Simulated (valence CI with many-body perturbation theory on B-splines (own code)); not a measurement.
## Fm LII: input, log and results

Computed by configuration interaction combined with many-body perturbation theory (CI+MBPT): three valence electrons over a frozen Dirac-Fock core [Kr] 4d10, radial functions for each j: 8 s, 8 p, 9 d, 9 f, 6 g, 3 h, 2 i, with the one-electron correlation potential Σ1 (screened to all orders), the two-electron term Σ2, the three-electron term Σ3, Breit, model QED; selected single and double excitations, second order for the rest, scaled by the run's own slope (own B-spline code, finite nucleus).

Command, and the settings that its task file holds:

```sh
python run_cv.py task.json out
```

```
atom Fm  Z=100  mass_number=257  rms_radius_fm=5.8852
core [Kr] 4d10
valence 4f3
avg = 1
basis = L
breit = 1
cap = 40000
capref = 1200
cscale = 1
de = 0.0
dress = 0
eps = 2e-08
extrap = 1
h = 0.27
hh = 1
l2 = 3
lcore = 6
maxit = 60
n2 = 5
natural = 1
nlev = 60
nno = [5, 5, 6, 7, 5, 3, 2]
nroot = 26
nsp = [3, 3, 3, 2, 1, 0, 0]
pt2 = 1
qed = 1
rpa = 1
s1 = 1
s2 = 1
s3 = 1
screen = 1
tol = 2e-05
whole = 1
```

**Question.** Roughly how long does this run take on one core of Intel(R) Xeon(R) Processor @ 2.30GHz, and how much memory?

**Answer.** 94 s on 1 thread of Intel(R) Xeon(R) Processor @ 2.30GHz, with other jobs on the host, peak memory 0.67 GiB.

Log. The first blocks belong to the next ion, which gives the ionisation energy. Fields: 2J, parity (1 odd), roots, reference size, generating configurations, candidates as configurations/state functions, variational space P, stored matrix elements, Davidson steps; e2 is the range of second-order energies in hartree. The first line gives the box (bohr), its intervals, the orbitals and the steps of their self-consistent field. Window is the range of levels sought, series limit the energy at which the first omitted orbital would enter, core excitation an estimate of the first excitation out of the core, left out the lowest levels not solved, and shifts from estimates the range by which levels moved from their first estimate, all in cm⁻¹.

```
rmax 2.9 intervals 56 orbitals 82 references ['4f3', '4f2 5s', '4f2 5p', '4f2 5d', '4f 5s2'] scf 3 t 1.8
2J=8 par=0 roots 2 ref 30 generators 2 cand 1186/1186 P 732/732 nnz 0 it 0
2J=8 par=0 roots 2 ref 30 generators 2 cand 484/484 P 974/974 nnz 0 it 0
   second order: generators 6 cand 242/242 e2 -0.00000 -0.00000
2J=4 par=0 roots 2 ref 45 generators 3 cand 1145/1145 P 787/787 nnz 0 it 0
2J=4 par=0 roots 2 ref 45 generators 3 cand 403/403 P 1013/1013 nnz 0 it 0
   second order: generators 4 cand 177/177 e2 -0.00000 -0.00000
2J=0 par=0 roots 2 ref 17 generators 2 cand 331/331 P 339/339 nnz 0 it 0
2J=0 par=0 roots 2 ref 17 generators 2 cand 9/9 P 346/346 nnz 0 it 0
   second order: generators 2 cand 2/2 e2 -0.00000 -0.00000
reference levels 686, estimated 41, window 768447 1/cm; series limit 13569131, core excitation 2805568
2J=9 par=1 roots 7 ref 55 generators 4 cand 2799/9676 P 1826/7134 nnz 1.4e+07 it 5
2J=9 par=1 roots 7 ref 55 generators 4 cand 1492/5093 P 2519/9616 nnz 2.4e+07 it 5
   second order: generators 4 cand 799/2611 e2 -0.00001 -0.00000
2J=3 par=1 roots 6 ref 49 generators 4 cand 2393/6214 P 1880/5288 nnz 7.5e+06 it 4
2J=3 par=1 roots 6 ref 49 generators 4 cand 1348/3472 P 2440/6822 nnz 1.2e+07 it 4
   second order: generators 4 cand 788/1938 e2 -0.00001 -0.00000
2J=5 par=1 roots 7 ref 62 generators 4 cand 2771/8924 P 1909/6956 nnz 1.3e+07 it 5
2J=5 par=1 roots 7 ref 62 generators 4 cand 1465/4527 P 2545/9078 nnz 2.1e+07 it 5
   second order: generators 5 cand 2457/8073 e2 -0.00001 -0.00001
2J=11 par=1 roots 5 ref 42 generators 3 cand 2546/8168 P 1575/5966 nnz 1e+07 it 5
2J=11 par=1 roots 5 ref 42 generators 3 cand 1525/4743 P 2202/8159 nnz 1.8e+07 it 4
   second order: generators 3 cand 898/2550 e2 -0.00001 -0.00000
2J=13 par=1 roots 3 ref 26 generators 2 cand 2050/6007 P 1334/4505 nnz 5.7e+06 it 3
2J=13 par=1 roots 3 ref 26 generators 2 cand 1404/4028 P 1903/6328 nnz 1.1e+07 it 4
   second order: generators 2 cand 835/2205 e2 -0.00001 -0.00000
2J=7 par=1 roots 7 ref 64 generators 3 cand 2868/10067 P 1820/7335 nnz 1.4e+07 it 4
2J=7 par=1 roots 7 ref 64 generators 3 cand 1569/5292 P 2531/9838 nnz 2.5e+07 it 5
   second order: generators 4 cand 2502/9201 e2 -0.00001 -0.00001
2J=15 par=1 roots 3 ref 16 generators 3 cand 1424/3720 P 1226/3743 nnz 4.1e+06 it 3
2J=15 par=1 roots 3 ref 16 generators 3 cand 1015/2493 P 1642/4953 nnz 7e+06 it 4
   second order: generators 3 cand 599/1283 e2 -0.00000 -0.00000
2J=1 par=1 roots 2 ref 26 generators 2 cand 1811/2949 P 1476/2587 nnz 1.8e+06 it 4
2J=1 par=1 roots 2 ref 26 generators 2 cand 1348/2155 P 1964/3445 nnz 3.2e+06 it 4
   second order: generators 2 cand 860/1297 e2 -0.00001 -0.00000
2J=17 par=1 roots 1 ref 6 generators 1 cand 1130/2636 P 799/2215 nnz 0 it 4
2J=17 par=1 roots 1 ref 6 generators 1 cand 888/1943 P 1062/2886 nnz 2.5e+06 it 4
   second order: generators 1 cand 625/1272 e2 -0.00001 -0.00001
left out: unestimated 4415177, estimated none, shifts from estimates -6 to 10
operators 5.5
```

The Davidson iterations converged.

The last digits are not significant, and no measured levels were compared; by estimate large intervals hold to a few tenths of a per cent, small ones and those within an open d or f shell to about a per cent. Core correlation moves these levels by up to 8100 cm⁻¹, and in measured spectra 5 to 20 % of such shifts remained as error; rates that hang on mixing are uncertain with them. Only levels of the ground parity were solved; by the run's estimate the other parity begins above the list, which can be wrong where configurations are misplaced.

```yaml
Valence_energy: -320.3314 hartree
Ionisation_energy: "2819.9 eV (NIST: 2760 ± 140 eV (theoretical))"
Reference_configurations_for_the_orbitals: 4f3, 4f2 5s, 4f2 5p, 4f2 5d, 4f 5s2
Radial_orbitals: 82
Box_radius: 2.872 bohr
Largest_variational_space: 9838
Lowest_levels: (4f5/2^3) J=9/2 0.0, (4f5/2^3) J=3/2 67055, (4f5/2^3) J=5/2 110360, (4f5/2^2 4f7/2) J=11/2 [a] 174740, (4f5/2^2 4f7/2) J=9/2 [a] 209750, (4f5/2^2 4f7/2) J=13/2 233300, (4f5/2^2 4f7/2) J=5/2 [a] 235240, (4f5/2^2 4f7/2) J=3/2 [a] 237720, (4f5/2^2 4f7/2) J=7/2 [a] 238680, (4f5/2^2 4f7/2) J=15/2 264910, (4f5/2^2 4f7/2) J=7/2 [b] 269100, (4f5/2^2 4f7/2) J=1/2 289180, (4f5/2^2 4f7/2) J=5/2 [b] 289450, (4f5/2^2 4f7/2) J=3/2 [b] 290280 cm⁻¹
```

Levels are named by their leading jj configuration (3d3/2^4 stands for four electrons in 3d with j = 3/2), which in mixed levels can hold well under half, so a name can repeat and another be missing. Letters in brackets count levels of one name in rising energy.
